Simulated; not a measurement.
Results of a calculation; reference values are marked as such.
Q: The mean radii <r> (bohr) of the occupied orbitals of an atom or ion are listed with their occupations. Level of theory: Dirac Kohn-Sham, PBE, spin-unpolarised, spherical densities, point nucleus (a radial shooting solver on a logarithmic mesh with Libxc functionals).

orbital  occ.      <r>
1s1/2       2  0.01503
2s1/2       2  0.06249
2p1/2       2  0.05102
2p3/2       4  0.06045
3s1/2       2   0.1625
3p1/2       2   0.1532
3p3/2       4   0.1703
3d3/2       4   0.1475
3d5/2       6   0.1526
4s1/2       2   0.3564
4p1/2       2   0.3563
4p3/2       4   0.3915
4d3/2       4   0.3924
4d5/2       6   0.4033
4f5/2       6   0.4043
4f7/2       8   0.4101
5s1/2       2   0.7693
5p1/2       2   0.8112
5p3/2       4   0.8949
5d3/2       4    1.052
5d5/2       6    1.086
6s1/2       2    1.781
6p1/2       2    2.019
6p3/2       1    2.234

Name the element and its charge. Open shells, if any, fill j = l - 1/2 first.

A: Z = 86, radon, charge +3: Rn3+ in [Hg] 6p3. The 1s radius gives Z: for a bare nucleus <r> = (2 gamma + 1)/(2Z) with gamma = sqrt(1 - (Z/c)^2), 0.01487 bohr for Z = 86, and screening makes it slightly larger (0.01503 here). The occupations add up to 83, and the charge is Z minus that.

Time and hardware: the calculation behind this took 0.26 s (wall time) on one thread (processor not recorded).
